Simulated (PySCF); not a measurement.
CH4F2O2Si, SMILES [Si](OC)(F)(O)F. Heavy atoms are numbered as in [CH3:1][O:2][Si:3]([OH:4])([F:5])[F:6]. Hydrogens are named by the atom that carries them.

Coordinates come from a PBE0-D3(BJ)/def2-SVP optimisation. The structure was generated by enumeration, and PubChem lists no compound with its InChIKey, so it may never have been made. The values are those of a single conformer.

All values below come from PySCF with PBE/def2-TZVP.

Atomic charges (e), one atom of each kind:

| atom | IAO | Mulliken | meta-Löwdin |
|---|---|---|---|
| C1 (CH3) | -0.21 | -0.21 | ? |
| O2 | -0.62 | -0.27 | -0.58 |
| Si3 | 1.80 | 0.77 | ? |
| O4 (OH) | -0.78 | -0.46 | -0.73 |
| F5 | -0.51 | -0.27 | ? |
| H on C1 | 0.14 | 0.13 | 0.12 |
| H on O4 | 0.38 | 0.32 | 0.37 |

**Question.** Some entries are withheld; supply them. (The exact figures need the calculation; the answer reports its results.)

**Answer.** 
- C1 (CH3), meta-Löwdin: -0.13
- Si3, meta-Löwdin: 1.67
- F5, meta-Löwdin: -0.47

Computed Mayer and Wiberg (Löwdin basis) orders of the bonds:
| bond | Mayer | Wiberg |
|---|---|---|
| C1–O2 | 0.95 | 1.51 |
| O2–Si3 | 1.28 | 1.61 |
| Si3–O4 | 1.28 | 1.72 |
| Si3–F5 | 1.19 | 1.74 |
| Si3–F6 | 1.16 | 1.72 |
